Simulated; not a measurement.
`CB(N)[SiH2][SiH3]` + `C[O][Zn][OH]` → `C[O][Zn][O][SiH3]` + `CB(N)[SiH3]`  (cleavage of the Si–Si bond)

Computed with an electronic-structure code on PBE0-D4/def2-TZVP structures; ΔE is electronic, products minus reactants. CCSD(T)/CBS adds triple-zeta CCSD(T) − MP2 to the extrapolated MP2 energy (def2 sets, frozen cores). Functionals use def2-TZVPP. Scalar relativity is left out up to krypton. Each species was taken in one conformer, which may not be the lowest.

| species | PBE energy (Eh) |
| --- | --- |
| `CB(N)[SiH2][SiH3]` | -702.33797 |
| `C[O][Zn][OH]` | -1969.97781 |
| `C[O][Zn][O][SiH3]` | -2260.55875 |
| `CB(N)[SiH3]` | -411.78413 |

Question: Work out ΔE.

Answer: ΔE = (-2260.55875) + (-411.78413) − (-702.33797) − (-1969.97781) = -0.02710 Eh = -17.0 kcal/mol. CCSD(T)/CBS gives -23.6 kcal/mol.

Largest T1 diagnostic among the species: 0.017.

The D4 term adds +1.0 kcal/mol with B3LYP and +0.6 kcal/mol with PBE0; it sums over pairs of atoms, weighted by their polarisabilities, and B3LYP, whose exchange is more repulsive, gets the larger term. From PBE to PBE0 (25 % exact exchange), in def2-TZVPP and without D4, ΔE moves by −2.7 kcal/mol. In def2-TZVPP, CCSD(T) changes the Hartree–Fock value by +8.4 kcal/mol (the triples alone add +1.2 kcal/mol) and MP2 by +7.2 kcal/mol.

B3LYP here is the variant with VWN-RPA as its local correlation; programs differ in this.

Wall times of runs on species here (8 to 15 atoms): PBE0-D4/def2-TZVPP single point (4 runs), 1.9 to 5 s each on 2 to 4 threads, plus one NVIDIA H100 GPU for one of the runs; CCSD(T)/def2-TZVPP single point (2 runs), 4.4 to 12 min each on 2 to 4 threads. They ran on various AMD EPYC and Arm Neoverse processors. The hosts and some GPUs were shared with other jobs. The program was a development build.
